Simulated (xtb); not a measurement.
Cl4SW, charge +1, doublet, geometry from GFN2-xTB (such geometries of metal compounds can be far from the true shape) (the multiplicity is a formal guess).

xtb was given this input:
```
$ xtb mol.xyz --gfn 0 --chrg 1 --uhf 1 --json

# file mol.xyz
6

W      0.00110670    -0.00047700     0.00117363
S      1.53966532    -0.66360810     1.63277594
Cl    -1.46446458     0.63119598    -1.55302746
Cl     0.32912794     2.09336427     0.54810743
Cl     1.24014675    -0.93553112    -1.54199173
Cl    -1.55872427    -1.16238046     1.00507275
```

Task: What does this run give for the total energy, partial charges in atom order?

Result: 
```yaml
total_energy: -21.5324 Eh
partial_charges_in_atom_order: W1 1.43, S2 0.03, Cl3 -0.09, Cl4 -0.12, Cl5 -0.12, Cl6 -0.12
```
